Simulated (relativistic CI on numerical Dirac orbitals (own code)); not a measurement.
## Energy levels of Cf LV

Calculated at this level of theory: Dirac-Coulomb-Breit CI, KLI orbitals optimised for each configuration, QED by a radiative potential, unscaled Slater integrals (own radial code, finite nucleus).

Configuration list (outside the closed core [Ar] 3d10): 4s2 4p6 4d8, 4s2 4p6 4d7 4f, 4s2 4p5 4d9, 4s2 4p5 4d8 4f, 4s 4p6 4d9, 4s 4p6 4d8 4f, 4s2 4p6 4d7 5s, 4s2 4p6 4d6 4f 5s, 4s2 4p6 4d7 5p, 4s2 4p5 4d8 5s, 4s2 4p6 4d7 5f, 4s2 4p6 4d6 5s 5p, 4p6 4d9 4f, 4s 4p6 4d7 4f 5s, 4s2 4p5 4d8 5d, 4s2 4p6 4d7 6p, 4s 4p6 4d8 5p, 4s2 4p5 4d8 5g, 4s2 4p6 4d7 6f, 4p6 4d9 5p, 4s2 4p5 4d8 6s, 4p6 4d8 4f 5s, 4s2 4p6 4d7 7p, 4p6 4d10, 4p5 4d10 4f, 4p6 4d9 5s, 4p5 4d10 5s, 4p5 4d9 4f 5s. Double excitations out of closed p, d and f shells are left out; levels of such configurations are missing from the list, as are those of other unlisted configurations, and high levels can miss mixing partners. These lack a partner that the ground configuration has and come out too high: 4s2 4p5 4d8 5d, 4s2 4p5 4d8 5g, 4s2 4p5 4d8 6s.

The lowest level is 4s2 4p6 4d8 3F_4, with 84 % of that term; Hund's rules for 4s2 4p6 4d8 give 3F with J = 4, in agreement.

| No. | Configuration | Term | J | E (eV) | % | Landé g | jj configuration (%) |
| --- | --- | --- | --- | --- | --- | --- | --- |
| 1 | 4s2 4p6 4d8 | 3F | 4 | 0.000 | 84 | 1.202 | 4d5/2^4 (99) |
| 2 | 4s2 4p6 4d8 | 1D | 2 | 5.524 | 48 | 1.181 | 4d5/2^4 (100) |
| 3 | 4s2 4p6 4d8 | 1S | 0 | 18.938 | 53 |  | 4d5/2^4 (99) |
| 4 | 4s2 4p6 4d8 | 3F | 3 | 75.409 | 100 | 1.074 | 4d3/2^3 4d5/2^5 (100) |
| 5 | 4s2 4p6 4d8 | 3P | 2 | 81.331 | 51 | 1.150 | 4d3/2^3 4d5/2^5 (99) |
| 6 | 4s2 4p6 4d8 | 3P | 1 | 84.064 | 100 | 1.493 | 4d3/2^3 4d5/2^5 (100) |
| 7 | 4s2 4p6 4d8 | 1G | 4 | 84.275 | 84 | 1.031 | 4d3/2^3 4d5/2^5 (99) |
| 8 | 4s2 4p6 4d8 | 3F | 2 | 155.414 | 63 | 0.809 | 4d3/2^2 4d5/2^6 (99) |
| 9 | 4s2 4p6 4d8 | 3P | 0 | 170.752 | 53 |  | 4d3/2^2 4d5/2^6 (99) |
| 10 | 4d7(2G) 4f | 3G° | 4 | 307.134 | 29 | 1.117 | 4d5/2^3 4f5/2 (99) |
| 11 | 4d7(4F) 4f | 5G° | 5 | 309.319 | 27 | 1.154 | 4d5/2^3 4f5/2 (94) |
| 12 | 4d7(2G) 4f | 3F° | 3 | 310.488 | 21 | 1.234 | 4d5/2^3 4f5/2 (96) |
| 13 | 4d7(2G) 4f | 3P° | 2 | 311.230 | 26 | 1.537 | 4d5/2^3 4f5/2 (98) |
| 14 | 4d7(2D) 4f | 3F° | 2 | 312.552 | 46 | 0.893 | 4d5/2^3 4f5/2 (98) |
| 15 | 4d7(4F) 4f | 3H° | 6 | 312.770 | 25 | 1.116 | 4d5/2^3 4f5/2 (97) |
| 16 | 4d7(4F) 4f | 3I° | 7 | 313.472 | 33 | 1.082 | 4d5/2^3 4f5/2 (99) |
| 17 | 4d7(2P) 4f | 3D° | 1 | 315.014 | 61 | 0.713 | 4d5/2^3 4f5/2 (98) |
| 18 | 4d7(2P) 4f | 3G° | 4 | 316.667 | 30 | 1.046 | 4d5/2^3 4f5/2 (96) |
| 19 | 4d7(2P) 4f | 3F° | 3 | 318.712 | 30 | 1.009 | 4d5/2^3 4f5/2 (95) |
| 20 | 4d7(2D) 4f | 3P° | 0 | 321.933 | 61 |  | 4d5/2^3 4f5/2 (99) |
| 21 | 4d7(2D) 4f | 3F° | 3 | 325.913 | 33 | 1.048 | 4d5/2^3 4f5/2 (95) |
| 22 | 4d7(2D) 4f | 3H° | 5 | 326.615 | 25 | 1.053 | 4d5/2^3 4f5/2 (94) |
| 23 | 4d7(2D) 4f | 3P° | 1 | 327.932 | 34 | 1.038 | 4d5/2^3 4f5/2 (94) |
| 24 | 4d7(2D) 4f | 3D° | 2 | 329.286 | 31 | 1.032 | 4d5/2^3 4f5/2 (90) |
| 25 | 4d7(2D) 4f | 3G° | 4 | 329.293 | 29 | 1.040 | 4d5/2^3 4f5/2 (93) |
| 26 | 4d7(2G) 4f | 3H° | 6 | 331.734 | 45 | 1.169 | 4d5/2^3 4f7/2 (97) |
| 27 | 4d7(4F) 4f | 5I° | 8 | 333.047 | 53 | 1.175 | 4d5/2^3 4f7/2 (100) |
| 28 | 4d7(2G) 4f | 3D° | 3 | 334.763 | 29 | 1.183 | 4d5/2^3 4f7/2 (81) |
| 29 | 4d7(4F) 4f | 3D° | 2 | 334.769 | 28 | 1.165 | 4d5/2^3 4f7/2 (86) |
| 30 | 4d7(2G) 4f | 3I° | 7 | 335.685 | 42 | 1.173 | 4d5/2^3 4f7/2 (98) |

Energies count from the lowest computed level; ° marks odd parity. Percentages are summed over parent terms; the parents shown are those of the largest component, closed shells are left out there. Filled j subshells are mostly left out of the jj labels.

The mean weight of the leading LS term, summed over parents, in these 30 levels is 46 %, and that of the leading jj configuration (from the same eigenvectors) 96 %, so jj coupling describes them better and the LS labels are nominal.

At this charge energies of transitions that change n are usually good to better than 1 %, and those within a shell (Δn = 0) to a few per cent.

LS names give the leading component of a level, which can be under half, so a name can repeat, a term be missing and a line seem to break the LS rules.

The run behind this took 6.3 s of wall time on one thread of Arm Neoverse V1. The host was shared with other jobs, which can slow a run.
